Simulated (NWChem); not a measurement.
|  | SMILES | formula | geometry optimised at |
|---|---|---|---|
| A | [OH][Hf]([F])=[S] | HfHSOF | PBE0/def2-SVP |
| B | [SiH](F)(F)N | SiNH3F2 | PBE0/def2-SVP |
| C | C#C[SiH2]O | C2H4OSi | PBE-D3(BJ)/def2-SVP |
| D | [Au]([OH])<-[OH2] | AuH3O2 | PBE-D3(BJ)/def2-SVP |

Question: Rank by dipole moment, lowest first, as NWChem gives it at revPBE/def2-SVP; def2 core potentials past Kr. Flexible species stand in one conformer each, which need not be the lowest.

Answer: C (1.66 D), B (2.70 D), A (4.94 D), D (5.49 D)
